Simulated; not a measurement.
Reaction (cleavage of the B–Al bond): `[CH3][AlH][B](C)F` + acetic acid → `CB(F)OC(C)=O` + `[CH3][AlH2]`

Gas-phase electronic energies from the program, PBE0-D4/def2-TZVP geometries. CCSD(T)/CBS is the MP2 limit (def2-TZVPP, def2-QZVPP) plus CCSD(T) − MP2 in def2-TZVPP, frozen cores. This one scheme is used for every species. DFT in def2-TZVPP. B3LYP here is the variant with VWN-RPA as its local correlation; programs differ in this. One conformer a species, not always the lowest.

| level | ΔE (kJ/mol) | difference from CCSD(T)/CBS |
| --- | --- | --- |
| PBE-D4 | -137.4 | 17.8 |
| r2SCAN-D4 | -156.3 | -1.1 |
| PBE0-D4 | -146.1 | 9.1 |
| B3LYP-D4 | -156.3 | -1.1 |
| ωB97X-V | -154.5 | 0.7 |
| B2PLYP | -157.0 | -1.8 |
| r2SCAN | -155.4 | -0.2 |
| PBE0 | -143.7 | 11.5 |
| HF/def2-TZVPP | -172.8 | -17.6 |
| MP2/def2-TZVPP | -162.2 | -7.0 |
| SCS-MP2/def2-TZVPP | -161.8 | -6.6 |
| CCSD/def2-TZVPP | -158.9 | -3.7 |
| HF/def2-QZVPP | -173.6 | -18.4 |
| HF/CBS(def2) | -173.8 | -18.6 |
| MP2/CBS(def2) | -160.0 | -4.8 |
| CCSD/CBS(def2) | -156.7 | -1.5 |
| CCSD(T)/CBS | -155.2 | 0 |

Largest T1 diagnostic among the species: 0.015.

The D4 term adds −4.4 kJ/mol with B3LYP and −2.4 kJ/mol with PBE0; it sums over pairs of atoms, weighted by their polarisabilities, and B3LYP, whose exchange is more repulsive, gets the larger term. From PBE to PBE0 (25 % exact exchange), in def2-TZVPP and without D4, ΔE moves by −9.2 kJ/mol. In def2-TZVPP, CCSD(T) changes the Hartree–Fock value by +15.3 kJ/mol (the triples alone add +1.5 kJ/mol) and MP2 changes it by +10.5 kJ/mol.

CCSD(T)/CBS has its own doubt, a few kJ/mol and more with outer-core shells, so smaller differences from it don't rank the levels.

Wall-clock times of runs on species here (7 to 13 atoms): PBE-D4/def2-TZVPP single point (4 runs), 1.1 to 2.5 s each on 2 to 4 threads, plus one NVIDIA H100 GPU for one of the runs; CCSD(T)/def2-QZVPP single point, 6.2 min on 2 threads. They ran on AMD EPYC 7R13 or Arm Neoverse V2 (where recorded). Some hosts and some GPUs were shared, and the program was a development build.
